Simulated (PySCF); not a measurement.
A computed series MH2

Computed with PySCF 2.14.0, PBE0, def2-SVP on the ligands, density fitting, scalar-relativistic core potentials, no spin-orbit coupling, vacuum. Each member is relaxed from one template within its symmetry. Distances are means of the shortest metal–ligand contacts, charges and spins Mulliken's; removal energies are rigid, with the ligand's formal charge and no counterpoise, so too large; for an anion taken off a cation in vacuum most of it is the attraction of opposite charges, and multiply charged cations can part far more cheaply with an electron moved from ligand to metal. lcecp potentials hold a fixed number of 4f electrons in the core, out of states, spins and gaps.

```
metal      basis on the metal  point group  M–H (Å)  charge on M (e)  dipole (D)  removal of one H (eV)  strongest infrared band, degenerate modes summed (cm⁻¹)  unstable modes (below −25 cm⁻¹)
   Sm  lcecp-0-SVP with ECP52          C2v    2.179             0.41        6.66                   8.10                                                     1184                                0
   Tm  lcecp-0-SVP with ECP59          C2v    2.124             0.34        5.85                   8.33                                                     1211                                0
```

Question: Order these by the M–H distance, lowest first.
A. Yb, def2-SVP with ECP28
B. Ce, lcecp-0-SVP with ECP48
C. Gd, lcecp-0-SVP with ECP54
D. Pb, def2-SVP with ECP60
E. No, Stuttgart RSC 1997 with ECP60

Answer: D (1.854), E (2.025), A (2.073), C (2.162), B (2.230).

Question: What else do they give?

Answer: 
| metal | basis on the metal | point group | M–H (Å) | charge on M (e) | dipole (D) | removal of one H (eV) | strongest infrared band, degenerate modes summed (cm⁻¹) | unstable modes (below −25 cm⁻¹) |
| --- | --- | --- | --- | --- | --- | --- | --- | --- |
| Ce | lcecp-0-SVP with ECP48 | C2v | 2.230 | 0.48 | 6.92 | 7.92 | 1155 | 0 |
| Gd | lcecp-0-SVP with ECP54 | C2v | 2.162 | 0.40 | 6.54 | 8.18 | 1190 | 0 |
| Yb | def2-SVP with ECP28 | C2v | 2.073 | 0.65 | 5.08 | 8.55 | 1242 | 0 |
| Pb | def2-SVP with ECP60 | C2v | 1.854 | 0.28 | 1.35 | 10.02 | 1624 | 0 |
| No | Stuttgart RSC 1997 with ECP60 | C2v | 2.025 | 0.81 | 5.56 | 8.42 | 1314 | 0 |

From Ce to Tm the M–H distance shrinks by 0.11 Å, the lanthanide contraction, and the energy to remove one H rises by 0.41 eV.

One start shape was tried for each, so a minimum needn't be the lowest isomer. Oxidation states forced by the potential, rare, strongly oxidising or of another configuration in reality: CeH2, GdH2.

Time and hardware: 28 timed runs behind this (inputs of 3 atoms) took 0.2 to 21 s of wall time each (median 3 s), on 2 threads of various Arm Neoverse and Intel Xeon processors. The hosts were shared, so the times are rough.
